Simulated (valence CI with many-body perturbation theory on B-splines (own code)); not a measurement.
Results of a calculation; reference values are marked as such.
Cf LXXXVI: what the settings do

Method: relativistic CI+MBPT: three valence electrons over a frozen Dirac-Fock core [Ne], a basis of 6 s, 6 p, 5 d, 3 f, 1 g functions for each j, with the one-electron correlation potential Σ1 (screened to all orders), the two-electron term Σ2, the three-electron term Σ3, Breit, model QED; selected single and double excitations, second order for the rest, scaled by the run's own slope (own B-spline code, finite nucleus).

The last digits are not significant, and no measured levels were compared; by estimate large intervals hold to a few tenths of a per cent, small ones and those within an open d or f shell to about a per cent.

The reference run has the lowest level (3s^2 3p1/2) J=1/2 and an ionisation energy of 13659.3 eV. Its largest variational space holds 2877 state functions.

Levels are named by their leading jj configuration (3d3/2^4 stands for four electrons in 3d with j = 3/2), which in mixed levels can hold well under half, so a name can repeat and another be missing. Letters in brackets count levels of one name in rising energy.

Changed runs:
A. lowest core n in screening and Σ2 1 → 2
B. scale of Σ2 1 → 0.5; averaging of valence orbitals over low configurations on → off
C. highest l in the core sums 6 → 3
D. factor on the speed of light 1 → 0.9 (bad on purpose)

Excitation energies of the reference run in cm⁻¹, and shifts in cm⁻¹:

| Level | Reference | A | B | C | D |
| --- | --- | --- | --- | --- | --- |
| (3s 3p1/2^2) J=1/2 | 2189760 | +93 | +605 | -16 | +161371 |
| (3s^2 3p3/2) J=3/2 | 11774800 | +25 | -808 | +66 | +4654324 |
| (3s 3p1/2 3p3/2) J=3/2 [a] | 13584400 | +52 | -1654 | +24 | +4791789 |
| (3s 3p1/2 3p3/2) J=5/2 | 13804500 | +75 | -798 | +43 | +4796108 |
| (3s 3p1/2 3p3/2) J=3/2 [b] | 13981700 | +95 | -223 | -513 | +4761181 |
| (3s 3p1/2 3p3/2) J=1/2 | 14155900 | +145 | +1423 | +51 | +4805302 |
| (3s^2 3d3/2) J=3/2 | 14549300 | +90 | +2782 | -1092 | +4759390 |
| (3s 3p1/2 3d3/2) J=3/2 [a] | 15987800 | +79 | -776 | -1549 | +4843635 |
| (3p1/2^2 3p3/2) J=3/2 | 16221200 | +154 | +994 | -607 | +4918947 |
| (3s 3p1/2 3d3/2) J=5/2 | 16227900 | +99 | +231 | -1712 | +4845132 |
| (3s 3p1/2 3d3/2) J=1/2 | 16561900 | +98 | +2296 | -1749 | +4873369 |
| (3s 3p1/2 3d3/2) J=3/2 [b] | 16717600 | +121 | +3083 | -1290 | +4916352 |
| Ionisation energy (eV) | 13659.3 | +0.0078 | -0.054 | +0.034 | +672.3 |

Run times: 5 timed runs behind this took 6 to 7.5 s of wall time each (median 7 s), on one thread of Arm Neoverse V2. The hosts were shared, so the times are rough.
